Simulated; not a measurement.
Ir2+, 75 electrons, occupied as [Kr] 4d10 4f14 5s2 5p5.75 5d7 5f0.25 (fractional occupations, a model configuration). Method: scalar-relativistic Kohn-Sham, exchange-only LDA, spin-polarised, spherical densities, finite nucleus; open shells are filled with parallel spins first (spin-orbit coupling, left out, can overturn this in heavy ions); Fermi nuclear charge, rms radius 5.4032 fm; computed with a radial shooting solver on a logarithmic mesh with Libxc functionals.

Unscreened Slater integrals over Kohn-Sham orbitals (hartree). They are taken over the spin-up orbitals.

integral        value
F0(5f,5f)     0.14103
F2(5f,5f)    0.074165
F4(5f,5f)    0.048411
F6(5f,5f)    0.035450
F0(5f,5d)     0.18215
F2(5f,5d)    0.028232
F4(5f,5d)    0.010642
G1(5f,5d)    0.013699
G3(5f,5d)   0.0079579
G5(5f,5d)   0.0054838
F0(5f,5p)     0.18307
F2(5f,5p)    0.015738
G2(5f,5p)   0.0026183
G4(5f,5p)   0.0017421
F0(5f,4f)     0.18372
F2(5f,4f)   0.0045102
F4(5f,4f)  0.00079861
F6(5f,4f)  0.00040497
G0(5f,4f)  0.00056318
G2(5f,4f)  0.00056029
G4(5f,4f)  0.00040318
G6(5f,4f)  0.00030388
F0(5d,5d)     0.56507
F2(5d,5d)     0.29256
F4(5d,5d)     0.19314
F0(5d,5p)     0.64969
F2(5d,5p)     0.31725
G1(5d,5p)     0.37807
G3(5d,5p)     0.23342
F0(5d,4f)     0.73350
F2(5d,4f)     0.16786
F4(5d,4f)    0.077873
G1(5d,4f)    0.056936
G3(5d,4f)    0.052467
G5(5d,4f)    0.041656
F0(5p,5p)     0.79515
F2(5p,5p)     0.42824
F0(5p,4f)     0.97842
F2(5p,4f)     0.30631
G2(5p,4f)     0.12249
G4(5p,4f)     0.10200
F0(4f,4f)      1.7108
F2(4f,4f)     0.84098
F4(4f,4f)     0.53357
F6(4f,4f)     0.38560

Derived for the open shells (J is the average intra-shell exchange parameter used in DFT+U). 5p: J = F2/5 = 0.08565 hartree. 5d: Racah B = F2/49 - 5 F4/441 = 0.003781 hartree, C = 35 F4/441 = 0.01533 hartree, C/B = 4.05, F4/F2 = 0.660, J = (F2 + F4)/14 = 0.03469 hartree. 5f: F4/F2 = 0.653, F6/F2 = 0.478, J = (286 F2 + 195 F4 + 250 F6)/6435 = 0.006140 hartree.

Timing: the run behind this took 0.36 s of wall time on one thread of Arm Neoverse N1. The host was shared with other jobs.
